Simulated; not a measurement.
`N=C(F)[SiH2][GeH3]` + H₂ → `N=C(F)[SiH3]` + GeH₄ at 600 K and 1 bar (hydrogenolysis of the Si–Ge bond).

Isolated molecules relaxed with PBE0-D4/def2-TZVP; ΔE leaves out vibrations. CBS: MP2 limit from def2 TZ/QZ plus the TZ coupled-cluster correction, frozen cores. This one scheme is used for every species. For Ge outer-core shells are correlated without core-valence functions, which leaves a few kJ/mol of doubt a bond. Scalar relativity is left out up to krypton. Each species was taken in one conformer, which may not be the lowest.

| species | CCSD(T)/CBS energy (Eh) | H − E (kJ/mol) | S (J/(mol·K)) |
| --- | --- | --- | --- |
| `N=C(F)[SiH2][GeH3]` | -2561.31805 | 238.7 | 487.7 |
| H₂ | -1.17544 | 43.9 | 150.8 |
| `N=C(F)[SiH3]` | -483.99849 | 174.9 | 376.9 |
| GeH₄ | -2078.49493 | 105.8 | 256.4 |

H − E and S are ideal-gas, rigid-rotor, harmonic terms from PBE0-D4/def2-TZVP, for one conformer and one mirror image of each species. For small species the MP2-based limit differs from directly extrapolated CCSD(T) by up to some mEh (0.8 for H₂); such offsets cancel only in part. 1 Eh = 2625.50 kJ/mol, R = 8.31446 J/(mol·K).

Q: By hand: ΔE, ΔH, ΔS and ΔG.

A: ΔE = (-483.99849) + (-2078.49493) − (-2561.31805) − (-1.17544) = 0.00007 Eh = 0.2 kJ/mol. Δ(H − E) = 174.9 + 105.8 − 238.7 − 43.9 = -1.9, so ΔH = -1.7 kJ/mol. ΔS = 376.9 + 256.4 − 487.7 − 150.8 = -5.2 J/(mol·K). ΔG = -1.7 − 600 × (-5.2)/1000 = 1.4 kJ/mol.

Q: By hand: the equilibrium constant, and the temperature at which ΔG would vanish if ΔH and ΔS stayed fixed.

A: log₁₀ K = −ΔG/(RT ln 10) = -0.1. ΔG = 0 at ΔH/ΔS = 327 K, though so small a ΔH makes that figure unsure.

TΔS isn't small against ΔH here. The sign of ΔG lies within the doubt. A doubt of 5 kJ/mol in ΔE shifts log₁₀ K by 0.4 here. Other conformers and mirror images would add mixing entropy, several J/(mol·K) or more a flexible species. Modes under 60 cm⁻¹, often nearly free rotors, make the harmonic entropy too high. These are equilibria of isolated gas molecules and say nothing of rates. Largest T1 diagnostic: 0.014 (customary marks: 0.02 for closed shells, 0.045 for open ones).

Wall times of runs on species here (2 to 11 atoms): PBE0-D4/def2-TZVP relaxation (4 runs), 0.15 to 79 s each; PBE0-D4/def2-TZVP vibrational analysis (4 runs), 0.15 s to 2.4 min each. They ran on 2 to 4 threads of Arm Neoverse V2 or Intel Xeon Platinum 8488C (where recorded). Some hosts were shared with other jobs. The program was a development build.
